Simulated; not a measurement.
System: Ga2 (charge 0, triplet). SMILES: [Ga][Ga]
Structure (B3LYP-D3(BJ)/def2-TZVP minimum search):
```xyz
2

Ga     0.0000     0.0000    -1.3696
Ga     0.0000     0.0000     1.3696
```
Charge 0, spin multiplicity 3.

Property: vertical electron affinity (to the quartet state of charge -1; a negative value means that the extra electron is unbound and the number depends on the basis; each state is the SCF solution reached for its spin), in eV. Conventions: valence correlation only, UHF/UKS for unpaired electrons, spin-orbit terms neglected. The frozen core is the preceding noble-gas configuration, with the filled d and f shells of earlier blocks. Non-relativistic. Anions need diffuse functions: plain sets have none, and the def2-D sets add few, on some elements no p functions. CBS(X,Y): correlation extrapolated as X^-3; Hartree-Fock from the larger set.

```csv
level,program,vertical electron affinity (eV)
SVWN5/def2-TZVPD,unnamed code,1.34
PBE/def2-TZVPD,unnamed code,1.20
r2SCAN/def2-TZVPD,unnamed code,1.32
B3LYP/def2-TZVPD,unnamed code,___
PBE0/def2-TZVPD,unnamed code,1.17
BHLYP/def2-TZVPD,unnamed code,0.88
CAM-B3LYP/def2-TZVPD,unnamed code,___
wB97M-V/def2-TZVPD,unnamed code,___
wB97X-V/def2-TZVPD,unnamed code,0.84
CCSD/aug-cc-pVDZ,unnamed code,1.19
CCSD/def2-SVPD,unnamed code,___
CCSD/aug-cc-pVTZ,unnamed code,1.24
CCSD/def2-TZVPPD,unnamed code,1.08
CCSD/aug-cc-pVQZ,unnamed code,1.24
CCSD/def2-QZVPPD,unnamed code,1.20
"CCSD/CBS(aug-cc-pVTZ,aug-cc-pVQZ)",unnamed code,___
"CCSD/CBS(def2-TZVPPD,def2-QZVPPD)",unnamed code,1.20
CCSD(T)/aug-cc-pVTZ,unnamed code,1.34
CCSD(T)/def2-TZVPPD,unnamed code,1.18
CCSD(T)/def2-QZVPPD,unnamed code,1.30
"CCSD(T)/CBS(aug-cc-pVTZ,aug-cc-pVQZ)",unnamed code,1.36
```

Some entries are withheld; supply them.


- B3LYP/def2-TZVPD, vertical electron affinity (eV): 1.07
- CAM-B3LYP/def2-TZVPD, vertical electron affinity (eV): 0.96
- wB97M-V/def2-TZVPD, vertical electron affinity (eV): 0.94
- CCSD/def2-SVPD, vertical electron affinity (eV): 1.03
- CCSD/CBS(aug-cc-pVTZ,aug-cc-pVQZ), vertical electron affinity (eV): 1.25
